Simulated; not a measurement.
Start from `C=C(O)B[SiH3]` and change one atom or group to get `C=C(N)O`.

PBE0-D4/def2-TZVP geometries, multiplicity 1. Each molecule was computed in one conformer, which needn't be the lowest.

```tsv
property	`C=C(O)B[SiH3]`
size of the dipole moment (PBE/def2-TZVPP) / D	0.34
HOMO–LUMO gap (ωB97M-V/def2-TZVPP) / eV	8.80
HOMO energy (ωB97M-V/def2-TZVPP) / eV	-9.45
LUMO energy (PBE/def2-TZVPP) / eV	-3.50
HOMO–LUMO gap (PBE0/def2-TZVPP) / eV	4.65
HOMO energy (B3LYP/def2-TZVPP) / eV	-7.04
```

(1) What does the change do to each property? (An estimate is asked.)

## Answers

(1) The calculation gave: 
| property | `C=C(N)O` | shift |
| --- | --- | --- |
| size of the dipole moment (PBE/def2-TZVPP) / D | 1.05 | 0.71 |
| HOMO–LUMO gap (ωB97M-V/def2-TZVPP) / eV | 10.42 | 1.62 |
| HOMO energy (ωB97M-V/def2-TZVPP) / eV | -8.10 | 1.35 |
| LUMO energy (PBE/def2-TZVPP) / eV | 0.01 | 3.51 |
| HOMO–LUMO gap (PBE0/def2-TZVPP) / eV | 6.74 | 2.09 |
| HOMO energy (B3LYP/def2-TZVPP) / eV | -5.66 | 1.38 |

With PBE0 the HOMO rises by 1.40 eV and the LUMO rises by 3.49 eV, so the gap widens by about 2.09 eV. PBE moves the HOMO by 1.48 eV and ωB97M-V by 1.35 eV. Dipoles are sizes alone; their direction can turn.

B3LYP here is the variant with VWN-RPA as its local correlation; programs differ in this.

Positive LUMOs are unbound, so they and the gaps depend on the basis.

Wall-clock times of runs on species here (9 to 12 atoms): PBE0-D4/def2-TZVPP single point (2 runs), 2.8 to 4.2 s each on 2 to 4 threads; B97M-V/def2-TZVPP single point, 14 s on 2 threads; PBE0-D4/def2-TZVP relaxation (2 runs), 37 to 91 s each on 2 to 4 threads; PBE0-D4/def2-TZVP vibrational analysis, 2.6 min on 2 threads. They ran on Arm Neoverse N1 or Arm Neoverse V1. The hosts were shared with other jobs. The program was a development build.
